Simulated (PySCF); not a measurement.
Cl2FH3Si2. Atoms are numbered in the order given.

```xyz
8

F     -0.3007     1.8788     0.0000
Si    -0.0825     0.2749     0.0000
Si     2.1807    -0.2710     0.0000
Cl    -1.0177    -0.4643     1.6767
Cl    -1.0177    -0.4643    -1.6767
H      2.8223     0.2899    -1.2243
H      2.8223     0.2899     1.2243
H      2.2876    -1.7587     0.0000
```

Coordinates come from a r2SCAN-D4/def2-SVP optimisation. This is a generated structure with no PubChem entry under its InChIKey; it may be hypothetical.

Calculation: HF/def2-TZVP (PySCF).

ESP charges are fitted to the potential on shells at 1.4 to 2.0 van der Waals radii. Atomic charges (e):

```csv
atom,ESP fit,IAO,Mulliken,meta-Löwdin
F1,-0.19,-0.58,-0.40,-0.55
Si2,…,1.23,0.90,1.14
Si3,…,0.47,0.11,0.37
Cl4,…,-0.34,-0.28,-0.31
Cl5,…,-0.34,-0.28,-0.31
H6,-0.03,-0.14,-0.02,-0.11
H7,-0.03,-0.14,-0.02,-0.11
H8,-0.05,-0.14,-0.02,-0.11
```

Some entries are withheld; supply them. (An estimate is asked for; the answer gives what the named calculation found.)


- Si2, ESP fit: 0.30
- Si3, ESP fit: 0.20
- Cl4, ESP fit: -0.10
- Cl5, ESP fit: -0.10

Computed Mayer and Wiberg (Löwdin basis) orders of the bonds:
```
bond     Mayer  Wiberg
-------  -----  ------
F1–Si2    0.99    1.63
Si2–Si3   0.96    1.09
Si2–Cl4   1.11    1.80
Si2–Cl5   1.11    1.80
Si3–H6    0.96    0.96
Si3–H7    0.96    0.96
Si3–H8    0.96    0.96
```
